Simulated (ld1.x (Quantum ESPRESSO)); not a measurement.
What the settings do to the RRKJ potential of tellurium

Base potential:

ld1.x (Quantum ESPRESSO) 7.5 input, shortened:

```
&input
   title='Te', zed=52., rel=1, dft='PBE', iswitch=3,
   config='[Kr] 4d10 5s2 5p2'
 /
 &inputp
   pseudotype=2, tm=.false., rho0=0.005, lloc=0,
   nlcc=.false.
 /
3
5P  2  1   2.00   0.00  1.85  1.85  0.0
4D  3  2  10.00   0.00  1.20  1.20  0.0
5S  1  0   2.00   0.00  1.50  1.50  0.0
 &test
   configts(1)='4d10 5s2 5p2'
 /
```

Cutoffs, loose and tight: the cutoffs (Ry, on a coarse ladder) from which the occupation-weighted sum of valence levels, in a spherical-Bessel basis at the reference potential, stays within 10 and 1 mRy of its value at 400 Ry. They do not see the model core or the augmentation charge, which bear on the density cutoff. Test errors are all-electron minus pseudo excitation energies from the reference, over the configurations 4d10 5s2 5p4; 4d10 5s2 5p3; 4d10 5s2 5p1; 4d10 5s1 5p4; 4d9 5s2 5p4; 4d9 5s2 5p5; 4d10 5s0 5p6. A dash means not determined; rows that change the core or the reference have their own tests.

A true bound ghost makes a file unfit for plane-wave use even where its test errors are small: the radial tests pick states by their node count and pass the ghost by.

| change | outcome | cutoff, loose | cutoff, tight | bound ghosts | largest test error (meV) |
| --- | --- | --- | --- | --- | --- |
| base | generated | 100 Ry | 140 Ry | none | -584 |
| all radii scaled by about 1.08 (s 1.62, p 2.00, d 1.30 bohr) | failed: compute_phi: phi has nodes before r_c | – | – | – | – |
| all radii scaled by about 1.15 (s 1.72, p 2.12, d 1.38 bohr) | failed: compute_phi: phi has nodes before r_c | – | – | – | – |
| all radii scaled by about 1.27 (s 1.92, p 2.36, d 1.52 bohr) | failed: compute_phi: phi has nodes before r_c | – | – | – | – |

Question: What comes out with this change to the base: all radii scaled by about 0.89 (s 1.34, p 1.64, d 1.06 bohr)?

Answer: outcome: generated; cutoff, loose: 160 Ry; cutoff, tight: 260 Ry; bound ghosts: p; largest test error (meV): -282.

Question: What comes out with this change to the base: all radii scaled by about 1.35 (s 2.02, p 2.48, d 1.62 bohr)?

Answer: outcome: generated; cutoff, loose: 70 Ry; cutoff, tight: 100 Ry; bound ghosts: none; largest test error (meV): -514.

Question: What comes out with this change to the base: all radii scaled by about 0.75 (s 1.12, p 1.38, d 0.90 bohr)?

Answer: outcome: failed: compute_chi: n is too large. Cause: the Bessel-function wave could not be built (negative determinant in compute_phi), and the routine for χ then failed on it.

Reading the sweep of the scale of all radii (base = 1) (base included, trends over the rows without a ghost): Bound ghosts are found at 0.89. The generation fails at 0.75, 1.08, 1.15, 1.27.

Time and hardware: 7 timed runs behind this (4 unconverged or failed) lasted 0.08 to 2 s of wall time each (median 0.09 s), on one thread (processor not recorded).
